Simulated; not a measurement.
Values are calculated unless marked as measured or tabulated.
Task: Level of theory: scalar-relativistic Kohn-Sham, LB94 model potential, spin-unpolarised, spherical densities, finite nucleus; Fermi nuclear charge, rms radius of each element as measured or else 0.836 A^(1/3) + 0.57 fm (a radial shooting solver on a logarithmic mesh with Libxc functionals). Response by self-consistent Sternheimer equations with the Hartree and adiabatic LDA kernel, the relativistic mass of each level held fixed and spin-orbit coupling left out. For heavy and open-shell atoms this level of theory can miss by tens of per cent. Estimate the static dipole polarisabilities of In ([Kr] 4d10 5s2 5p1) and Cf ([Rn] 5f10 7s2) and the C6 coefficients of the three pairs.

Result: alpha = 48.33 and 86.90 bohr^3; C6 = 440.9 (In-In), 699.2 (In-Cf), 1123 (Cf-Cf) hartree bohr^6.

Of two timed runs behind this, the shorter took 0.58 s of wall time and the longer 4.2 s, on one thread (processor not recorded).
